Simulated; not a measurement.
The numbers below are computed, except where a source is named.
The aluminium ion Al3+, configuration [He] 2s1.75 2p6 3p0.25 (fractional occupations, a model configuration).

Code: a radial shooting solver on a logarithmic mesh with Libxc functionals. Model: non-relativistic Kohn-Sham, MS2 meta-GGA, spin-polarised, spherical densities, point nucleus; open shells are filled with parallel spins first; meta-GGA in the generalised Kohn-Sham scheme.

Energy parts (eV):
| part | energy |
|---|---|
| total | -6511.640 |
| kinetic | 6502.241 |
| electron-nucleus | -15166.225 |
| Hartree | 2630.548 |
| exchange-correlation | -478.204 |

Orbitals (lengths in bohr, moments of r in powers of bohr; r(90%) holds 90 % of the orbital's charge):
orbital  occ.  eigenvalue (eV)    <r^2>  r(90%)
1s up       1        -1556.943  0.01948   0.215
1s down     1        -1556.555  0.01948   0.215
2s up       1        -150.7113   0.4533   0.970
2s down  0.75        -149.6131   0.4549   0.972
2p up       3        -110.1983   0.4394   0.991
2p down     3        -109.2630   0.4403   0.993
3p up    0.25         -26.8985    6.058    3.44

The highest occupied level is 3p up at -26.898 eV. Summed over all electrons, <r^2> = 4.987 bohr^2, which gives a Langevin (diamagnetic) susceptibility term of -3.95 x 10^-6 cm^3/mol. Virial ratio -V/T = 2.00145.

The run behind this took 0.08 s on one thread (processor not recorded).
